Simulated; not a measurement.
An input meant for C₂H₂₈Sn₁₃, a nanocrystal cut from the lattice of tin (2 of the caps CH3) (charge 0, triplet).

```yaml
crystal:
  periodic: [false, false, false]
  atoms:
    - {symbol: Sn, position_ang: [-5.328175, 2.206817, 0.356842]}
    - {symbol: Sn, position_ang: [1.319157, -4.418616, 0.344343]}
    - {symbol: Sn, position_ang: [-1.951818, -1.093746, 0.509434]}
    - {symbol: Sn, position_ang: [1.334916, 2.206788, 0.577542]}
    - {symbol: Sn, position_ang: [-1.991012, 5.527404, 0.374186]}
    - {symbol: Sn, position_ang: [4.677128, -1.164044, 0.440127]}
    - {symbol: Sn, position_ang: [-3.720590, 0.405217, -1.086673]}
    - {symbol: Sn, position_ang: [-3.884926, 4.085691, 1.870063]}
    - {symbol: Sn, position_ang: [-0.443521, -2.804340, -1.141428]}
    - {symbol: Sn, position_ang: [3.136044, -2.980096, 1.935865]}
    - {symbol: Sn, position_ang: [-0.170953, 3.931132, -1.059757]}
    - {symbol: Sn, position_ang: [3.136840, 0.712761, -0.985723]}
    - {symbol: Sn, position_ang: [-0.357146, 0.572100, 2.120535]}
    - {symbol: C, position_ang: [5.933692, -2.287861, -0.953742]}
    - {symbol: C, position_ang: [-1.804430, -4.025567, -2.341850]}
    - {symbol: H, position_ang: [-6.371746, 3.058751, -0.740935]}
    - {symbol: H, position_ang: [-6.356389, 1.297761, 1.421806]}
    - {symbol: H, position_ang: [2.222691, -5.436827, -0.739932]}
    - {symbol: H, position_ang: [0.386644, -5.485963, 1.350645]}
    - {symbol: H, position_ang: [-2.930232, -2.072132, 1.569926]}
    - {symbol: H, position_ang: [2.260748, 3.196156, 1.672613]}
    - {symbol: H, position_ang: [-2.835585, 6.571621, -0.728686]}
    - {symbol: H, position_ang: [-1.093996, 6.555650, 1.449278]}
    - {symbol: H, position_ang: [6.569463, -2.993232, -0.384846]}
    - {symbol: H, position_ang: [5.293562, -2.853261, -1.657063]}
    - {symbol: H, position_ang: [6.575552, -1.587052, -1.520888]}
    - {symbol: H, position_ang: [5.720844, -0.285756, 1.523173]}
    - {symbol: H, position_ang: [-4.748196, -0.689945, -1.965979]}
    - {symbol: H, position_ang: [-2.805919, 1.283175, -2.271952]}
    - {symbol: H, position_ang: [-5.005183, 5.208850, 2.581235]}
    - {symbol: H, position_ang: [-3.082475, 3.270399, 3.173283]}
    - {symbol: H, position_ang: [-2.476104, -3.360302, -2.917849]}
    - {symbol: H, position_ang: [-1.216904, -4.652633, -3.039433]}
    - {symbol: H, position_ang: [-2.406789, -4.673984, -1.678430]}
    - {symbol: H, position_ang: [0.486874, -1.810802, -2.225379]}
    - {symbol: H, position_ang: [2.264055, -2.157575, 3.189085]}
    - {symbol: H, position_ang: [4.202714, -4.110167, 2.718526]}
    - {symbol: H, position_ang: [-1.038808, 2.982026, -2.224685]}
    - {symbol: H, position_ang: [0.905603, 4.964591, -1.951367]}
    - {symbol: H, position_ang: [2.231631, -0.097038, -2.226494]}
    - {symbol: H, position_ang: [4.199081, 1.826266, -1.798501]}
    - {symbol: H, position_ang: [-1.378020, 1.574462, 3.106381]}
    - {symbol: H, position_ang: [0.597978, -0.406882, 3.190903]}
basis:
  gaussian: {orbitals: def2-SVP, fitting: {mean_field: def2-universal-jkfit}}
magnetization: {spin_polarized: true, initial_magnetization: 2}
hamiltonian: {xc: {name: BLYP}, dispersion: d3bj}
smearing: {width: 0.1}
output: {forces: true}
```

```sh
$ dft run in.yaml --threads 2 --pin off --events-out ev --progress --plain --max-ram 22528MiB --backend cuda --devices 0, --max-vram 18GiB
```

Output, abridged:

```
Error: YAML parse error: error: line 51 column 1: unknown field `smearing`, expected one of crystal, accuracy, basis, kpoints, hamiltonian, magnetization, projection, total_charge, correlation, batch, efield, external_charges, scf, relax, neb, saddle, md, ramp, phonons, dielectric, real_time, elastic, magnetic_configurations, gw, evaluate, workflow, output, checkpoint, execution
49 | magnetization: {spin_polarized: true, initial_magnetization: 2}
50 | hamiltonian: {xc: {name: BLYP}, dispersion: d3bj}
51 | smearing: {width: 0.1}
52 | output: {forces: true}
```

Task: What is wrong with this run?

Result: The input holds a key that doesn't belong there. The input was rejected before any iteration.

Run time: the calculation behind this (43 atoms in its input) lasted 0.05 s of wall time on one NVIDIA H100 GPU, with 2 threads of AMD EPYC 7R13. The host and GPU were shared, and the program was a development build.
